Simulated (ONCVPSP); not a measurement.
# selenium: ONCV pseudisation with PBE, scalar-relativistic reference atom.

ONCVPSP 4.0.1 was run on this input:

```
# ATOM AND REFERENCE CONFIGURATION
# atsym  z   nc   nv     iexc    psfile
  Se 34.00    6    2        4      upf
#
#   n    l    f
    1    0    2.00
    2    0    2.00
    2    1    6.00
    3    0    2.00
    3    1    6.00
    3    2   10.00
    4    0    2.00
    4    1    4.00
#
# PSEUDOPOTENTIAL AND OPTIMIZATION
# lmax
    1
#
#   l,   rc,      ep,       ncon, nbas, qcut
    0    1.40    0.00    4    8    4.10
    1    0.65    0.00    4    9   14.50
#
# LOCAL POTENTIAL
# lloc, lpopt,  rc(5),   dvloc0
    4    5    0.45    0.00
#
# VANDERBILT-KLEINMAN-BYLANDER PROJECTORs
# l, nproj, debl
    0    2    1.30
    1    2    3.10
#
# MODEL CORE CHARGE
# icmod, fcfact, rcfact
    0    0.00    0.00
#
# LOG DERIVATIVE ANALYSIS
# epsh1, epsh2, depsh
   -2.00    5.00    0.02
#
# OUTPUT GRID
# rlmax, drl
    6.00    0.01
#
# TEST CONFIGURATIONS
# ncnf
    4
# nvcnf
#   n    l    f
    2
    4    0    2.00
    4    1    3.00
#
    2
    4    0    2.00
    4    1    2.00
#
    2
    4    0    2.00
    4    1    1.00
#
    2
    4    0    2.00
    4    1    0.00
#
```

Command:

```bash
oncvpsp.x < Se.dat > Se.out
```

The program printed (shortened: citation, most of the input echo, consistency checks and plot data are left out):

```
[... start of the log left out ...]
    Residual kinetic energy error=  3.72D-05 Ha

    Energy error per electron        Cutoff
         Ha          eV             Ha
         0.01000     0.27211       40.95
         0.00100     0.02721       54.90
         0.00010     0.00272       68.70
         0.00001     0.00027      389.47

Calculating optimized projector #   2

 for l=   1

    Fraction of norm inside rc  0.028445
    Optimizing pswf for qcut=  14.48 a_B^-1,  ecut= 104.91 Ha
    Residual kinetic energy error=  5.23D-05 Ha

    Energy error per electron        Cutoff
         Ha          eV             Ha
         0.01000     0.27211       44.52
         0.00100     0.02721       58.10
         0.00010     0.00272       77.93
         0.00001     0.00027      208.50

Construct Vanderbilt / Kleinmman-Bylander projectors

B matrix Hermiticity error, ll=   0
   1   2    9.5617E-05

  Orthonormal projector coefficients  2.5914E+01  3.8919E+00

B matrix Hermiticity error, ll=   1
   1   2    1.6770E-04

  Orthonormal projector coefficients  3.2561E+01  7.5098E+00
oncvpsp: lschvkbb ERROR   2   1 100
```

The run stopped because the bound-state solver with the separable projectors failed.

The run took about 1.7 s on one core of a shared server CPU.
